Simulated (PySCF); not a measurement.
Cl₄OW, charge -1, doublet, geometry from GFN2-xTB (such geometries of metal compounds can be far from the true shape) (the multiplicity is a formal guess) (core potentials on W); DF-HF/def2-SVP (PySCF).

This input is right and runs as meant.

Input for PySCF:
```python
from pyscf import gto, scf

mol = gto.Mole()
mol.atom = '''
    W     0.21562861   -0.06627311   -0.11796437
    O     1.64082851   -0.50430608   -0.89765128
    Cl    0.44570731   -0.51632244    2.16823986
    Cl   -1.28055533    0.77291167   -1.71151791
    Cl   -1.23781626   -1.89865845   -0.08016462
    Cl    0.36189104    2.16787270    0.55935875
'''
mol.basis = 'def2-svp'
mol.ecp = {'W': 'def2-svp'}
mol.charge = -1
mol.spin = 1
mol.verbose = 4
mol.build()

mf = scf.UHF(mol)
mf = mf.density_fit(auxbasis='def2-universal-jkfit')
mf.kernel()
```

It converges to -1978.92575 Eh.

Edit:
```diff
-    O     1.64082851   -0.50430608   -0.89765128
+O     0.42940859   -0.13197806   -0.23491741
```

### Question
What does the program do after this edit?

### Answer
Atom 2 was placed far too close to atom 1. The run ends without an error, but with the wrong result: -1816.07746 Eh against -1978.92575 Eh for the correct input (162.85 Eh). Signs: nuclear repulsion 832.87 Eh in place of 602.32 Eh; <S^2> 0.80 in place of 0.77.

Edit:
```diff
 mol.charge = -1
-mol.spin = 1
+mol.spin = 2
 mol.build()
```

### Question
Predict the outcome of the edited job.

### Answer
spin was given the multiplicity 2S+1, but PySCF reads 2S. The program stops before any SCF cycle: `RuntimeError: Electron number 91 and spin 2 are not consistent`.

Edit:
```diff
-    Cl   -1.28055533    0.77291167   -1.71151791
+Cl   -1.28055533    0.77291167
```

### Question
What happens when this is run?

### Answer
The z coordinate of atom 4 was lost. The program stops before any SCF cycle: `ValueError: Coordinates error in Cl   -1.28055533    0.77291167`.

Edit:
```diff
 mol.spin = 1
+mol.unit = 'Bohr'
 mol.build()
```

### Question
Predict the outcome of the edited job.

### Answer
unit='Bohr' was typed over coordinates in ångström. The run ends without an error, but with the wrong result: -1964.44603 Eh against -1978.92575 Eh for the correct input (14.48 Eh). Signs: nuclear repulsion 1138.23 Eh in place of 602.32 Eh; <S^2> 0.80 in place of 0.77.
